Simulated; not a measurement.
Reaction (formal exchange of groups at a C–O bond): `C#CCOCC` + `F[SiH3]` → `C#CC[SiH2]F` + ethanol

Program: an electronic-structure code. Geometries: PBE0-D4/def2-TZVP. ΔE: electronic, gas phase. CBS: MP2 limit from def2 TZ/QZ plus the TZ coupled-cluster correction, frozen cores. This one scheme is used for every species. DFT in def2-TZVPP. One conformer a species, not always the lowest.

```json
{"level": "PBE0-D4", "ΔE (kJ/mol)": "-88.4"}
{"level": "PBE0", "ΔE (kJ/mol)": "-88.7"}
{"level": "CCSD/def2-TZVPP", "ΔE (kJ/mol)": "-81.9"}
{"level": "HF/def2-QZVPP", "ΔE (kJ/mol)": "-75.0"}
```

(1) What does CCSD(T)/CBS give? (Best estimate.)

Largest T1 diagnostic among the species: 0.012.

Results:

(1) The program gave: -86.2 kJ/mol. The listed levels differ from it by -2.2, -2.5, 4.3, 11.2 kJ/mol.

Leaving LDA and LC-ωPBE aside and taking each functional with its dispersion term where it has one, the values, not all of them listed here, spread over 9.4 kJ/mol, from r2SCAN0-D4 to BLYP-D4. At CCSD(T), def2-SVP lies +20.8 kJ/mol from the extrapolated value and def2-TZVPP +4.7 kJ/mol.

CCSD(T)/CBS has its own doubt, a few kJ/mol and more with outer-core shells, so smaller differences from it don't rank the levels.

Wall times of runs on species here (5 to 14 atoms): BLYP-D4/def2-TZVPP single point (4 runs), 0.55 to 2.2 s each; PBE0-D4/def2-TZVP vibrational analysis (4 runs), 7.5 s to 3.2 min each. They ran on 2 to 4 threads (processor not recorded). The program was a development build.
